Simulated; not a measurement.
Reaction (formal exchange of groups at a B–C bond): `BOC(F)B[SiH3]` + `[Cl][GeH3]` → `[SiH3][BH][GeH2][Cl]` + `BOCF`

Calculated with an electronic-structure code (gas phase, PBE0-D4/def2-TZVP geometries, no zero-point term in ΔE). CCSD(T)/CBS adds triple-zeta CCSD(T) − MP2 to the extrapolated MP2 energy (def2 sets, frozen cores). Functionals use def2-TZVPP. For Ge outer-core shells are correlated without core-valence functions, which leaves a few kJ/mol of doubt a bond. Scalar relativity is left out up to krypton. One conformer a species, not always the lowest.

**Question.** Is it downhill or uphill in electronic energy at CCSD(T)/CBS, and by how much? (Estimate.)

**Answer.** The calculation gave: Downhill: ΔE = -20.2 kJ/mol.

**Question.** What do these levels give: r2SCAN-D4, PBE, MP2/def2-TZVPP, CCSD(T)/def2-TZVPP, HF/CBS(def2), CCSD/CBS(def2)? (Estimate.)

**Answer.** Computed: r2SCAN-D4 -16.9, PBE -19.8, MP2/def2-TZVPP -19.2, CCSD(T)/def2-TZVPP -19.1, HF/CBS(def2) -16.2, CCSD/CBS(def2) -20.9 kJ/mol.

Largest T1 diagnostic among the species: 0.014.

Wall-clock times of runs on species here (5 to 13 atoms): PBE0-D4/def2-TZVPP single point (4 runs), 1.1 to 13 s each; CCSD(T)/def2-TZVPP single point (4 runs), 4.3 s to 19 min each. They ran on 2 to 4 threads of Arm Neoverse V1 (where recorded). Some hosts were shared, and the program was a development build.
